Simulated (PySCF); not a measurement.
How exact exchange moves a shielding

Molecule: SMILES CB(C#N)C#N, C$_{3}$H$_{3}$BN$_{2}$.

Molfile (atoms numbered from 1):
```
C3H3BN2
     RDKit          3D

  9  8  0  0  0  0  0  0  0  0999 V2000
   -1.1146   -0.4615    0.1370 C   0  0  0  0  0  0  0  0  0  0  0  0
    0.3211    0.0941   -0.0532 B   0  0  0  0  0  0  0  0  0  0  0  0
    1.5626   -0.8164   -0.0941 C   0  0  0  0  0  0  0  0  0  0  0  0
    2.4788   -1.5286   -0.1215 N   0  0  0  0  0  0  0  0  0  0  0  0
    0.5648    1.6101   -0.1966 C   0  0  0  0  0  0  0  0  0  0  0  0
    0.7190    2.7555   -0.3022 N   0  0  0  0  0  0  0  0  0  0  0  0
   -1.7785   -0.0658   -0.6507 H   0  0  0  0  0  0  0  0  0  0  0  0
   -1.1772   -1.5557    0.1669 H   0  0  0  0  0  0  0  0  0  0  0  0
   -1.5183   -0.0491    1.0807 H   0  0  0  0  0  0  0  0  0  0  0  0
  1  2  1  0
  2  3  1  0
  3  4  3  0
  2  5  1  0
  5  6  3  0
  1  7  1  0
  1  8  1  0
  1  9  1  0
M  END
```

GIAO shieldings (ppm, equivalent atoms averaged) in PySCF 2.14.0 with density-fitted response routines on the PBE0-D3(BJ)/def2-SVP geometry, basis pcSseg-2, gas phase, non-relativistic:

```tsv
functional	exact exchange (%)	σ(C3/C5)	σ(C1)	σ(B2)	σ(N4/N6)
BLYP	0	43.2	155.0	40.4	-134.8
BP86	0	46.2	158.3	43.5	-132.4
PBE	0	45.6	158.2	42.2	-133.5
PBE0	25	51.0	165.4	46.3	-134.9
mPW1PW91	25	50.6	165.0	46.6	-135.8
BHandHLYP	50	53.5	168.3	49.3	-139.6
HF	100	64.8	178.6	61.9	-145.8
```

(1) Fit each shielding as a line in the percentage of exact exchange.

(2) What does the line predict for B3LYP (20 %), and what does the run give?

## Answers

(1) σ(C3/C5) = 45.2 + 0.19 x (rms 1.1 ppm); σ(C1) = 158.0 + 0.21 x (rms 1.6 ppm); σ(B2) = 41.7 + 0.19 x (rms 1.2 ppm); σ(N4/N6) = -133.2 − 0.12 x (rms 0.9 ppm). The functionals also differ in their semilocal parts, which the line can't hold; Hartree–Fock has no correlation at all.

(2) σ(C3/C5): 49.0 predicted, 47.5 computed; σ(C1): 162.2 predicted, 161.0 computed; σ(B2): 45.5 predicted, 43.5 computed; σ(N4/N6): -135.6 predicted, -136.6 computed ppm.

Cost: 8 timed runs behind this (inputs of 9 atoms) took 12 to 33 s of wall time each (median 20 s), on one thread of Arm Neoverse V1 or Intel Xeon 6975P-C. For example: HF/pcSseg-2 NMR shielding, 12 s; BHandHLYP/pcSseg-2 NMR shielding, 17 s; mPW1PW91/pcSseg-2 NMR shielding, 17 s; B3LYP/pcSseg-2 NMR shielding, 22 s; BLYP/pcSseg-2 NMR shielding, 33 s; BP86/pcSseg-2 NMR shielding, 33 s. Each time covers all that its run computed. The hosts were shared with other jobs.
